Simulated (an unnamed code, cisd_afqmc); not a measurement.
System: H3SiO, charge 0, doublet; the saddle point between H2SiOH and HSiO + H2, not a stable molecule.
wB97X-D3(BJ)/def2-SVP geometry:
```
Si
O 1 1.6018
H 2 1.4619 1 66.54
H 3 0.9573 2 141.25 1 5.11
H 1 1.5125 2 119.06 3 94.04
```
Charge 0, spin multiplicity 2.

Total energies in cc-pV(D+d)Z, 13 correlated electrons, 6 frozen orbitals. Open shells are spin-unrestricted; no spin-orbit coupling. Correlated methods leave the cores frozen. No relativity. The Monte Carlo rows (phaseless AFQMC, CISD trial, step 0.005/hartree) carry one-sigma bars that omit the constraint's bias. Outlying blocks are dropped, and bars are widened where a walk drifts. Over all cases where full CI ran beside it in this data, AFQMC minus full CI had a median of +0.1 mEh and passed +0.4 mEh in a tenth of the cases.

```
method         program         energy (Eh)  minus AFQMC/CISD (mEh)
----------  ----------  ------------------  ----------------------
HF             unnamed          -365.40738             335.1 ± 0.3
MP2            unnamed          -365.71113              31.4 ± 0.3
CCSD           unnamed          -365.73004              12.5 ± 0.3
CCSD(T)        unnamed          -365.74088               1.6 ± 0.3
AFQMC/CISD  cisd_afqmc  -365.7425 ± 0.0003                     0.0
```

The unnamed code is a first-principles code.
